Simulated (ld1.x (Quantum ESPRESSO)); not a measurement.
How hard is this actinium PAW potential?

Ac, PAW, made with ld1.x (Quantum ESPRESSO) 7.5 (PBE, scalar-relativistic). Core [Xe] 4f14 5d10, reference 6s2 6p6 6d1 7s2 7p0. Waves: 6s (bound): rcut 2.25, rcutus 2.45 bohr; 7s (bound): rcut 2.25, rcutus 2.45 bohr; 6p (bound): rcut 2.55, rcutus 2.85 bohr; 7p (bound, empty): rcut 2.55, rcutus 2.85 bohr; 6d (bound): rcut 2.45, rcutus 3.20 bohr; 6d channel at 0.45 Ry: rcut 2.45, rcutus 3.20 bohr; 5f channel at -0.15 Ry: rcut 2.60, rcutus 3.30 bohr. Local part: all-electron potential smoothed inside 2.00 bohr (lloc = -1). Core correction: a·sin(br)/r model core, default radius (ld1.x builds one for every PAW set, though the input has nlcc=.false.). Augmentation charge: BESSEL, radius 2.40 bohr.

The pseudo-atom Hamiltonian at the reference potential is diagonalised in spherical Bessel functions j_l(qr) that vanish at 20 bohr, with q² up to the cutoff. All-electron valence levels (Ry): 6s -2.9832, 7s -0.2899, 6p -1.4789, 7p -0.0871, 6d -0.1655.

Q: How do the lowest levels (Ry) of each channel move with the cutoff, and are there ghosts?

A:

```json
{"cutoff (Ry)": "8", "s #1": "-2.9806", "s #2": "-0.2879", "p #1": "-1.4749", "p #2": "-0.0820", "p #3": "0.0510", "d #1": "-0.1644", "d #2": "0.0451", "f #1": "0.0416", "f #2": "0.0948", "Σ f·Δε (mRy)": "34.1"}
{"cutoff (Ry)": "10", "s #1": "-2.9828", "s #2": "-0.2891", "p #1": "-1.4783", "p #2": "-0.0843", "p #3": "0.0500", "d #1": "-0.1654", "d #2": "0.0450", "f #1": "0.0271", "f #2": "0.0933", "Σ f·Δε (mRy)": "6.3"}
{"cutoff (Ry)": "12", "s #1": "-2.9830", "s #2": "-0.2896", "p #1": "-1.4787", "p #2": "-0.0859", "p #3": "0.0493", "d #1": "-0.1655", "d #2": "0.0450", "f #1": "0.0246", "f #2": "0.0932", "Σ f·Δε (mRy)": "2.4"}
{"cutoff (Ry)": "18", "s #1": "-2.9831", "s #2": "-0.2899", "p #1": "-1.4788", "p #2": "-0.0869", "p #3": "0.0489", "d #1": "-0.1655", "d #2": "0.0450", "f #1": "0.0234", "f #2": "0.0931", "Σ f·Δε (mRy)": "0.5"}
{"cutoff (Ry)": "21", "s #1": "-2.9832", "s #2": "-0.2899", "p #1": "-1.4789", "p #2": "-0.0869", "p #3": "0.0489", "d #1": "-0.1655", "d #2": "0.0450", "f #1": "0.0229", "f #2": "0.0930", "Σ f·Δε (mRy)": "0.3"}
{"cutoff (Ry)": "25", "s #1": "-2.9832", "s #2": "-0.2899", "p #1": "-1.4789", "p #2": "-0.0870", "p #3": "0.0489", "d #1": "-0.1655", "d #2": "0.0450", "f #1": "0.0228", "f #2": "0.0930", "Σ f·Δε (mRy)": "0.2"}
{"cutoff (Ry)": "400", "s #1": "-2.9832", "s #2": "-0.2899", "p #1": "-1.4789", "p #2": "-0.0870", "p #3": "0.0489", "d #1": "-0.1655", "d #2": "0.0450", "f #1": "0.0227", "f #2": "0.0930", "Σ f·Δε (mRy)": "0.0"}
```

Result: no extra level below or beside the all-electron valence levels (s, p, d, f tested); 10 mRy is reached at 10 Ry and 1 mRy at 18 Ry.

The run behind this took 3.8 s (wall time) on one thread (processor not recorded).
